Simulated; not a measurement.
The structure below was handed to an optimiser as a first guess. C2H9NSi (intended: SMILES CN(C)[SiH3]), positions of N2 and C3 exchanged.

```xyz
13

C     -0.3318     1.3827     0.2996
N     -1.1756    -0.7679    -0.3743
C     -0.0891     0.2049    -0.5422
Si     1.4776    -0.5586    -0.0674
H     -1.2831     1.8736     0.0011
H     -0.3917     1.1102     1.3777
H      0.4790     2.1296     0.1561
H     -2.1420    -0.3155    -0.6849
H     -1.0040    -1.6503    -1.0284
H     -1.2617    -1.1072     0.6829
H      1.4209    -0.9779     1.3414
H      1.7307    -1.7325    -0.9163
H      2.5708     0.4088    -0.2454
```
Charge 0, spin multiplicity 1.

Task: Describe the outcome of relaxing it with PBE0/def2-TZVP, restricted.

Result: After 12 energy evaluations the energy has fallen by 63.3 kJ/mol and it keeps the bonding that the shown geometry already has, which is not the intended one. The end point (C1): minimum.

Final geometry:
```xyz
13

C     -0.4825     1.4471     0.4142
N     -1.1640    -0.7516    -0.3644
C     -0.0250     0.1822    -0.2285
Si     1.5813    -0.6099    -0.0791
H     -1.2456     1.9801    -0.1794
H     -0.9099     1.3305     1.4319
H      0.3564     2.1396     0.5142
H     -1.8965    -0.3618    -0.9667
H     -0.8343    -1.6106    -0.8054
H     -1.6430    -1.0226     0.5152
H      2.1278    -1.0660     1.2571
H      1.4576    -1.8888    -0.8674
H      2.6778     0.2317    -0.6417
```

Another start of this set ends 250.5 kJ/mol lower at this level (the intended structure, SMILES CN(C)[SiH3]; Cs). Bonds are judged by distance (1.2 times the sum of covalent radii, 1.32 for bridging hydrogen, 1.5 where pieces are held stiffly; atoms across a flat four-ring of two O, N, S or halogen bridges, and doubly bridged s-block atoms, are not joined).
